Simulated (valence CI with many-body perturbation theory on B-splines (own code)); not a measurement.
Results of a calculation; reference values are marked as such.
**Energy levels of Rg80+**

Level of theory: relativistic CI+MBPT: three valence electrons over a frozen Dirac-Fock core [Ar] 3d10, radial functions for each j: 11 s, 11 p, 10 d, 8 f, 5 g, 2 h, with the one-electron correlation potential Σ1, the two-electron term Σ2, the three-electron term Σ3, Breit, model QED; selected CI, second order for the rest, scaled by the run's own slope (own B-spline code, finite nucleus).

The last digits are not significant, and no measured levels were compared; by estimate large intervals hold to a few tenths of a per cent, small ones and those within an open d or f shell to about a per cent. The list stops below the first excitations out of the core. The start configuration was taken from a lighter ion of the sequence.

Levels 1 to 45 of 154, with energies above the lowest level, (4s^2 4p1/2) J=1/2. "Leading %" is the weight of the configuration and term that name the level; weights of strongly mixed levels are sums over their largest components and can fall short. In the jj column 3d3/2^4 stands for four electrons in 3d with j = 3/2.

```
No.  Configuration  Term    J  E (eV)  Leading %      g              Leading jj
  1          4s²4p   ²P°  1/2     0.0        100  0.644      4s^2 4p1/2 (100 %)
  2          4s4p²    ⁴P  1/2   208.0         47  2.020      4s 4p1/2^2 (100 %)
  3          4s²4p   ²P°  3/2   914.3        100  1.319      4s^2 4p3/2 (100 %)
  4          4s4p²    ⁴P  3/2  1095.8         87  1.608  4s 4p1/2 4p3/2 (100 %)
  5          4s4p²    ²D  5/2  1111.9         65  1.322   4s 4p1/2 4p3/2 (99 %)
  6          4s4p²    ²D  3/2  1131.2         54  1.017   4s 4p1/2 4p3/2 (95 %)
  7          4s4p²    ²P  1/2  1134.4         68  1.305  4s 4p1/2 4p3/2 (100 %)
  8          4s²4d    ²D  3/2  1218.8         95  0.795       4s^2 4d3/2 (95 %)
  9            4p³   ²P°  3/2  1338.4         46  1.304    4p1/2^2 4p3/2 (94 %)
 10          4s²4d    ²D  5/2  1380.9         99  1.188       4s^2 4d5/2 (99 %)
 11         4s4p4d   ⁴F°  3/2  1384.7         75  0.515   4s 4p1/2 4d3/2 (98 %)
 12         4s4p4d   ⁴F°  5/2  1400.5         38  1.005  4s 4p1/2 4d3/2 (100 %)
 13         4s4p4d   ⁴D°  1/2  1423.6         52  0.424  4s 4p1/2 4d3/2 (100 %)
 14         4s4p4d   ²P°  3/2  1428.6         32  1.227   4s 4p1/2 4d3/2 (96 %)
 15         4s4p4d   ⁴P°  5/2  1564.2         38  1.349  4s 4p1/2 4d5/2 (100 %)
 16         4s4p4d   ²F°  7/2  1577.4         41  1.226   4s 4p1/2 4d5/2 (99 %)
 17         4s4p4d   ²F°  5/2  1587.4         50  1.033   4s 4p1/2 4d5/2 (99 %)
 18         4s4p4d   ²P°  3/2  1589.9         40  1.120   4s 4p1/2 4d5/2 (98 %)
 19          4p²4d    ²D  3/2  1621.9         43  0.781    4p1/2^2 4d3/2 (99 %)
 20          4s²4f   ²F°  5/2  1683.9         99  0.845       4s^2 4f5/2 (99 %)
 21          4s²4f   ²F°  7/2  1737.9         99  1.132       4s^2 4f7/2 (99 %)
 22          4p²4d    ²D  5/2  1799.4         36  1.184    4p1/2^2 4d5/2 (97 %)
 23         4s4p4f    ⁴G  5/2  1864.6         67  0.695   4s 4p1/2 4f5/2 (99 %)
 24         4s4p4f    ⁴G  7/2  1878.4         36  0.986   4s 4p1/2 4f5/2 (99 %)
 25         4s4p4f    ²D  5/2  1886.6         30  1.058   4s 4p1/2 4f5/2 (99 %)
 26         4s4p4f    ⁴F  3/2  1887.3         47  0.650   4s 4p1/2 4f5/2 (99 %)
 27         4s4p4f    ⁴D  7/2  1922.0         39  1.220  4s 4p1/2 4f7/2 (100 %)
 28         4s4p4f    ²G  9/2  1935.9         42  1.174  4s 4p1/2 4f7/2 (100 %)
 29         4s4p4f    ²G  7/2  1940.3         44  1.048   4s 4p1/2 4f7/2 (99 %)
 30         4s4p4f    ²D  5/2  1943.1         42  1.067   4s 4p1/2 4f7/2 (97 %)
 31          4s4p²    ⁴P  5/2  2018.6         65  1.444      4s 4p3/2^2 (100 %)
 32          4s4p²    ²S  1/2  2047.8         67  1.961      4s 4p3/2^2 (100 %)
 33          4s4p²    ²P  3/2  2052.9         57  1.187      4s 4p3/2^2 (100 %)
 34          4p²4f   ²F°  5/2  2099.0         42  0.843    4p1/2^2 4f5/2 (99 %)
 35          4p²4f   ²F°  7/2  2156.8         38  1.131   4p1/2^2 4f7/2 (100 %)
 36            4p³   ⁴S°  3/2  2243.9         54  1.447    4p1/2 4p3/2^2 (98 %)
 37            4p³   ²D°  5/2  2246.2         92  1.180    4p1/2 4p3/2^2 (92 %)
 38            4p³   ²P°  1/2  2260.7         95  0.652    4p1/2 4p3/2^2 (95 %)
 39         4s4p4d   ⁴D°  3/2  2314.5         45  1.261  4s 4p3/2 4d3/2 (100 %)
 40         4s4p4d   ⁴P°  1/2  2315.0         82  2.185   4s 4p3/2 4d3/2 (99 %)
 41         4s4p4d   ⁴D°  5/2  2315.9         42  1.213   4s 4p3/2 4d3/2 (95 %)
 42         4s4p4d   ²F°  7/2  2322.8         46  1.201   4s 4p3/2 4d3/2 (99 %)
 43         4s4p4d   ²D°  3/2  2344.2         59  0.982   4s 4p3/2 4d3/2 (97 %)
 44         4s4p4d   ²F°  5/2  2350.3         63  0.954   4s 4p3/2 4d3/2 (97 %)
 45         4s4p4d   ²P°  1/2  2353.5         69  0.581   4s 4p3/2 4d3/2 (96 %)
```

The ionisation energy to 4s² ¹S0 of the next ion comes out as 7556.9 eV. All 154 levels together are meant to be complete up to 3213.9 eV.

The calculation behind this took 70 s of wall time on one thread of Intel Xeon 6975P-C (Granite Rapids). The host was shared, so the time is rough.
